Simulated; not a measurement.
Calculated with an electronic-structure code (gas phase, PBE0-D4/def2-TZVP geometries, no zero-point term in ΔE). CCSD(T)/CBS is the MP2 limit (def2-TZVPP, def2-QZVPP) plus CCSD(T) − MP2 in def2-TZVPP, frozen cores. This one scheme is used for every species. DFT in def2-TZVPP. B3LYP here is the variant with VWN-RPA as its local correlation; programs differ in this. One conformer a species, not always the lowest.

Reaction (redistribution): `C#C[SiH2]CCl` + `N[Si](F)(F)Cl` → `N[SiH2]CCl` + `C#C[Si](F)(F)Cl`

```csv
level,ΔE (kJ/mol),difference from CCSD(T)/CBS
PBE-D4,19.6,-0.6
r2SCAN-D4,21.3,1.1
PBE0-D4,21.8,1.6
ωB97X-V,21.1,0.9
ωB97M-V,20.8,0.6
B2PLYP,19.7,-0.5
PBE0,21.8,1.6
B3LYP,19.9,-0.3
HF/def2-QZVPP,22.8,2.6
MP2/CBS(def2),19.9,-0.3
CCSD(T)/CBS,20.2,0
```

Largest T1 diagnostic among the species: 0.012.

CCSD(T)/CBS has its own doubt, a few kJ/mol and more with outer-core shells, so smaller differences from it don't rank the levels.

Wall times of runs on species here: PBE0-D4/def2-TZVP vibrational analysis (2 runs), 84 to 98 s each. They ran on 2 to 4 threads of Arm Neoverse V2 or Intel Xeon 6975P-C. Shared hosts; development build.
